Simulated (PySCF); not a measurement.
SMILES CC([CH2][GeH2])C, doublet (GFN2-xTB optimised geometry):

```
16

C     -1.571    -0.941    -3.745
C     -1.310    -0.630    -2.270
C     -2.340    -1.326    -1.389
C      0.096    -1.049    -1.882
Ge     0.604    -0.482     0.000
H     -2.569    -0.617    -4.032
H     -1.491    -2.011    -3.925
H     -0.850    -0.431    -4.380
H     -1.404     0.454    -2.125
H     -2.262    -2.406    -1.493
H     -2.172    -1.067    -0.342
H     -3.350    -1.024    -1.660
H      0.837    -0.558    -2.518
H      0.219    -2.126    -1.994
H      2.172    -0.482     0.000
H      0.369     1.067     0.000
```

Method: PySCF 2.14.0 with unrestricted CAM-B3LYP/def2-TZVP.

### Question
What are the frontier orbital energies (α orbitals alone; a β orbital can be the lowest empty one) and the dipole moment?

### Answer
HOMO-2 -10.30 eV, HOMO-1 -9.60 eV, HOMO -7.54 eV, LUMO 1.57 eV, LUMO+1 2.21 eV; dipole moment 0.99 D.

On the same geometry PySCF with unrestricted PBE/def2-TZVP gives HOMO-2 -7.60 eV, HOMO-1 -7.06 eV, HOMO -5.20 eV, LUMO -0.10 eV, LUMO+1 0.40 eV; dipole moment 1.11 D.

Meta-Löwdin charges at CAM-B3LYP/def2-TZVP: C1 -0.33, C2 -0.03, C3 -0.33, C4 -0.36, Ge5 0.24, H6 0.11, H7 0.10, H8 0.11, H9 0.09, H10 0.10, H11 0.10, H12 0.11, H13 0.12, H14 0.11, H15 -0.07, H16 -0.07.
